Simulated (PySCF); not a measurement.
Species: C₂H₂BF.
Numbering: `[CH:1]#[C:2][BH:3][F:4]` (hydrogens: H5 on C1; H6 on B3)

Geometry (PBE0-D3(BJ)/def2-SVP, Å), atoms numbered from 1 in this order:
```xyz
6
C2H2BF angstrom
C      1.4820    0.4630   -0.3310
C      0.3657    0.1469    0.0376
B     -1.0349   -0.2905    0.4556
F     -1.6261    0.3046    1.4742
H      2.4684    0.7449   -0.6552
H     -1.6314   -1.1737   -0.1105
```

Theory: MP2 and CCSD/aug-cc-pVDZ in PySCF, restricted Hartree–Fock reference, frozen core, non-relativistic, gas phase, PBE0-D3(BJ)/def2-SVP geometry.

E(HF) = -201.03733 Eh.

Task: How large is the problem?

Result: 110 basis functions and 28 electrons; 4 orbitals frozen, which leaves o = 10 correlated occupied and v = 96 virtual orbitals. That is o·v = 960 singles and o·v(o·v + 1)/2 = 461280 distinct closed-shell doubles amplitudes before symmetry; the costliest CCSD step grows as o²v⁴ = 8.5 × 10^9.

Task: What are the MP2 and CCSD correlation energies?

Result: MP2 -0.5375 Eh and CCSD -0.5588 Eh, which gives totals of -201.57484 and -201.59609 Eh. That is 0.760 eV for each correlated electron at CCSD (1467 kJ/mol in all, 0.277 % of the total energy); MP2 gives 96.2 % of the CCSD value.

Task: What is the T1 diagnostic?

Result: 0.0150, below the customary warning level of 0.02. It is the norm of the spatial-orbital singles amplitudes over the root of the number of correlated electrons, so the norm is 0.067.

Task: How does correlation change the dipole moment?

Result: HF gives 1.73 D and CCSD (unrelaxed density) 1.50 D, a change of -0.23 D.

No triples correction and no basis-set extrapolation were made.

The PySCF run behind this (6 atoms in its input) took 3.5 min of wall time on one thread of Intel Xeon Platinum 8559C, with a peak memory of 1.3 GiB. The host was shared, so the time is rough.
